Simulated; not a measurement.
Isolated molecules relaxed with PBE0-D4/def2-TZVP; ΔE leaves out vibrations. CCSD(T)/CBS is the MP2 limit (def2-TZVPP, def2-QZVPP) plus CCSD(T) − MP2 in def2-TZVPP, frozen cores. Functionals use def2-TZVPP. Each species was taken in one conformer, which may not be the lowest.

Reaction (redistribution): `B[SiH2]O` + `C=C[O][AlH][OH]` → `B[O][AlH][OH]` + `C=C[SiH2]O`

CCSD(T)/CBS gives -57.1 kcal/mol.

Another level gave -52.0 kcal/mol. Which?
A. r2SCAN-D4/def2-TZVPP
B. CCSD/def2-TZVPP
C. PBE0-D4/def2-TZVPP
D. PBE/def2-TZVPP

D. PBE -52.0, r2SCAN-D4 -54.9, CCSD/def2-TZVPP -56.8, PBE0-D4 -53.6 kcal/mol.

Largest T1 diagnostic among the species: 0.014.

From PBE to PBE0 (25 % exact exchange), in def2-TZVPP and without D4, ΔE moves by −1.5 kcal/mol.

CCSD(T)/CBS has its own doubt, a few kJ/mol and more with outer-core shells, so smaller differences from it don't rank the levels.

Wall-clock times of runs on species here: PBE0-D4/def2-TZVP vibrational analysis (3 runs), 49 s to 4 min each. They ran on 2 threads of Arm Neoverse V2 or Intel Xeon Platinum 8259CL (where recorded). Some shared hosts; development build.
